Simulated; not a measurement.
Results of a calculation; reference values are marked as such.
Rn II, configuration [Xe] 4f14 5d10 6s1.75 6p5 5f0.25 (fractional occupations, a model configuration).

Level of theory: scalar-relativistic Kohn-Sham, B86b exchange with PBE correlation, spin-polarised, spherical densities, point nucleus; open shells are filled with parallel spins first (spin-orbit coupling, left out, can overturn this in heavy ions) (a radial shooting solver on a logarithmic mesh with Libxc functionals).

Energy parts (eV):
| part | energy |
|---|---|
| total | -641030.97 |
| kinetic | 735740.97 |
| electron-nucleus | -1607941.73 |
| Hartree | 242618.29 |
| exchange-correlation | -11448.49 |

Orbitals (lengths in bohr, moments of r in powers of bohr; <r^-3> diverges for s and p1/2):
| orbital | occ. | eigenvalue (eV) | <r^-3> |
|---|---|---|---|
| 1s up | 1 | -98672.21 | - |
| 1s down | 1 | -98672.17 | - |
| 2s up | 1 | -17976.98 | - |
| 2s down | 1 | -17976.96 | - |
| 2p up | 3 | -15237.85 | 35870 |
| 2p down | 3 | -15237.83 | 35870 |
| 3s up | 1 | -4417.723 | - |
| 3s down | 1 | -4417.702 | - |
| 3p up | 3 | -3643.558 | 8477 |
| 3p down | 3 | -3643.536 | 8477 |
| 3d up | 5 | -2903.800 | 995.1 |
| 3d down | 5 | -2903.779 | 995.1 |
| 4s up | 1 | -1062.186 | - |
| 4s down | 1 | -1062.151 | - |
| 4p up | 3 | -808.8367 | 2143 |
| 4p down | 3 | -808.7997 | 2143 |
| 4d up | 5 | -531.0759 | 225.4 |
| 4d down | 5 | -531.0341 | 225.4 |
| 4f up | 7 | -228.3732 | 47.98 |
| 4f down | 7 | -228.3274 | 47.99 |
| 5s up | 1 | -213.3293 | - |
| 5s down | 1 | -213.2361 | - |
| 5p up | 3 | -139.4453 | 446.0 |
| 5p down | 3 | -139.3474 | 446.1 |
| 5d up | 5 | -57.8901 | 34.50 |
| 5d down | 5 | -57.6870 | 34.67 |
| 5f up | 0.25 | -1.8336 | 0.02160 |
| 6s up | 1 | -33.0210 | - |
| 6s down | 0.75 | -32.2279 | - |
| 6p up | 3 | -17.9596 | 55.13 |
| 6p down | 2 | -17.1282 | 54.74 |

The highest occupied level is 5f up at -1.834 eV. The density falls to 0.001 e/bohr^3 at r = 4.22 bohr.

The run behind this took 0.54 s on one thread (processor not recorded).
